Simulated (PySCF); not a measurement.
# [Dy(NCS)2]+ at several levels of theory

Computed with PySCF 2.14.0 (density fitting, no spin-orbit coupling) at the geometry relaxed with TPSS:

```xyz
7
[Dy(NCS)2]+ (singlet in the valence; each metal's 4f electrons, 9 of them, lie in its core potential, out of spins and levels)
Dy   -0.0075    1.6228    0.0000
N    -0.0020    0.4286    1.7157
C     0.0018   -0.3849    2.6390
S     0.0065   -1.4076    3.8247
N    -0.0020    0.4286   -1.7157
C     0.0018   -0.3849   -2.6390
S     0.0065   -1.4076   -3.8247
```

```
level                                                              basis    state  HOMO (eV)  gap (eV)  charge on Dy1 (e)  population of f-type functions on Dy1 (polarisation alone where 4f lies in the core)  dipole about the centre of mass (D)  largest force component (eV/Å)
 TPSS      Dy lcecp-1-SVP with ECP55, N def2-SVP, C def2-SVP, S def2-SVP  singlet     -10.02      2.29               1.36                                                                                  0.05                                 6.42                            0.01
 TPSS  Dy lcecp-1-TZVP with ECP55, N def2-TZVP, C def2-TZVP, S def2-TZVP  singlet      -9.98      2.27               1.72                                                                                  0.04                                 6.41                            0.41
```

In the lcecp rows the 4f levels are missing from HOMO and gap, and the state counts the valence alone.

Charges are Mulliken's, which hang on the basis. The relaxation used the grid (50, 194), these runs (75, 302) or, all-electron (x2c bases, spin-free X2C Hamiltonian), (99, 590).

Task: Order these levels, in the first row's basis, by the HOMO–LUMO gap they give here, smallest first.
A. CAM-B3LYP
B. M06-L
C. TPSSh
D. PBE

Result: D (2.05 eV), C (2.93 eV), B (3.03 eV), A (5.43 eV).

Task: And their other results?

Result: 
```json
{"level": "TPSSh", "state": "singlet", "HOMO (eV)": "-10.43", "gap (eV)": "2.93", "charge on Dy1 (e)": "1.42", "population of f-type functions on Dy1 (polarisation alone where 4f lies in the core)": "0.05", "dipole about the centre of mass (D)": "6.73", "largest force component (eV/Å)": "0.26"}
{"level": "PBE", "state": "singlet", "HOMO (eV)": "-9.96", "gap (eV)": "2.05", "charge on Dy1 (e)": "1.27", "population of f-type functions on Dy1 (polarisation alone where 4f lies in the core)": "0.05", "dipole about the centre of mass (D)": "5.95", "largest force component (eV/Å)": "0.29"}
{"level": "CAM-B3LYP", "state": "singlet", "HOMO (eV)": "-12.05", "gap (eV)": "5.43", "charge on Dy1 (e)": "1.42", "population of f-type functions on Dy1 (polarisation alone where 4f lies in the core)": "0.05", "dipole about the centre of mass (D)": "7.10", "largest force component (eV/Å)": "0.62"}
{"level": "M06-L", "state": "singlet", "HOMO (eV)": "-10.19", "gap (eV)": "3.03", "charge on Dy1 (e)": "1.52", "population of f-type functions on Dy1 (polarisation alone where 4f lies in the core)": "0.04", "dipole about the centre of mass (D)": "7.15", "largest force component (eV/Å)": "0.56"}
```

No frequency check is given that shows the relaxed geometry to be a minimum. An lcecp potential fixes the number of 4f electrons, so in runs with it no electron can move into or out of that shell.

Time and hardware: 6 timed runs behind this (inputs of 7 atoms) took 5.4 to 29 s of wall time each (median 7.1 s), on 2 threads of AMD EPYC 9R45 (Zen 5). The hosts were shared with other jobs.
